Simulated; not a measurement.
Complexes of Pd with 8 d electrons: PBE0-D4/def2-SVP single points on relaxed structures, gas phase. Core potentials for Pd, no spin–orbit coupling. Binding counts from free atoms in the multiplicity of their measured ground term, without zero-point energy. Singlets are spin-restricted. Names give formal oxidation states. The structures are stationary points that may keep the symmetry of their start.

```json
{"species": "trans-PdMe2(CNMe)2 (C6H12N2Pd)", "atoms": "21", "state": "singlet", "geometry": "PBE-D4/def2-SVP", "HOMO (eV)": "-5.16", "LUMO (eV)": "-0.63", "gap (eV)": "4.53", "binding per atom (eV)": "4.09", "lowest of the spins relaxed": "–", "point group (within 0.1 Å)": "–"}
{"species": "trans-PdBr2(PMe3)2 (C6H18Br2P2Pd)", "atoms": "29", "state": "singlet", "geometry": "PBE-D4/def2-SVP", "HOMO (eV)": "-6.23", "LUMO (eV)": "-1.76", "gap (eV)": "4.47", "binding per atom (eV)": "3.76", "lowest of the spins relaxed": "singlet, of singlet/triplet", "point group (within 0.1 Å)": "C2"}
{"species": "cis-PdMe2(SMe2)2 (C6H18PdS2)", "atoms": "27", "state": "singlet", "geometry": "PBE-D4/def2-SVP", "HOMO (eV)": "-5.31", "LUMO (eV)": "0.36", "gap (eV)": "5.67", "binding per atom (eV)": "3.71", "lowest of the spins relaxed": "–", "point group (within 0.1 Å)": "–"}
{"species": "trans-PdCl2(PF3)2 (P2PdCl2F6)", "atoms": "11", "state": "singlet", "geometry": "r2SCAN-D4/def2-SVP", "HOMO (eV)": "-7.88", "LUMO (eV)": "-3.58", "gap (eV)": "4.29", "binding per atom (eV)": "3.46", "lowest of the spins relaxed": "–", "point group (within 0.1 Å)": "C2h"}
{"species": "trans-PdH2(NH3)2 (PdN2H8)", "atoms": "11", "state": "singlet", "geometry": "r2SCAN-D4/def2-SVP", "HOMO (eV)": "-5.12", "LUMO (eV)": "0.00", "gap (eV)": "5.12", "binding per atom (eV)": "2.93", "lowest of the spins relaxed": "–", "point group (within 0.1 Å)": "–"}
{"species": "Pd(dmpe)H2 (C6H18P2Pd)", "atoms": "27", "state": "singlet", "geometry": "PBE0-D4/def2-SVP", "HOMO (eV)": "-5.69", "LUMO (eV)": "-0.10", "gap (eV)": "5.58", "binding per atom (eV)": "3.79", "lowest of the spins relaxed": "–", "point group (within 0.1 Å)": "C2"}
{"species": "cis-PdBr2(CNMe)2 (C4H6Br2N2Pd)", "atoms": "15", "state": "singlet", "geometry": "PBE0-D4/def2-SVP", "HOMO (eV)": "-6.24", "LUMO (eV)": "-1.65", "gap (eV)": "4.58", "binding per atom (eV)": "4.06", "lowest of the spins relaxed": "–", "point group (within 0.1 Å)": "–"}
```

**Question.** Estimate the rows for trans-PdMe(PMe3)2F (C7H21FP2Pd) (singlet, PBE-D4/def2-SVP geometry); trans-PdH(PF3)2Br (P2PdHBrF6) (singlet, PBE0-D4/def2-SVP geometry); trans-PdH2(CNMe)2 (C4H8N2Pd) (singlet, PBE-D4/def2-SVP geometry).

**Answer.** 
```tsv
species	atoms	state	geometry	HOMO (eV)	LUMO (eV)	gap (eV)	binding per atom (eV)	lowest of the spins relaxed	point group (within 0.1 Å)
trans-PdMe(PMe3)2F (C7H21FP2Pd)	32	singlet	PBE-D4/def2-SVP	-6.04	0.08	6.12	3.82	singlet, of singlet/triplet	–
trans-PdH(PF3)2Br (P2PdHBrF6)	11	singlet	PBE0-D4/def2-SVP	-7.39	-2.35	5.04	3.42	–	C2v
trans-PdH2(CNMe)2 (C4H8N2Pd)	15	singlet	PBE-D4/def2-SVP	-5.78	-0.83	4.95	4.02	–	–
```

The gap (eV) runs from 4.29 (trans-PdCl2(PF3)2) to 6.12 (trans-PdMe(PMe3)2F).

Run times: 34 of the runs behind this (inputs of 11 to 32 atoms) needed 1.1 s to 1.9 min of wall time each (median 17 s), on 4 to 6 threads of various AMD EPYC, Arm Neoverse and Intel Xeon processors. Among them: PBE0-D4/def2-SVP single point (16 runs, 11 to 32 atoms), 1.1 s to 1.7 min each; PBE-D4/def2-SVP relaxation (5 runs, 15 to 32 atoms), 6.5 to 89 s each; r2SCAN-D4/def2-SVP relaxation (2 runs, 11 atoms), 12 to 30 s each; PBE0-D4/def2-SVP relaxation (3 runs, 11 to 27 atoms), 29 s to 1.9 min each. Launch command of the longest: `dft run in.yaml --threads 6 --pin off --events-out ev --progress --plain --max-ram 7833MiB`. Each time covers all that its run computed. The hosts were shared, so the times are rough. The program was a development build.
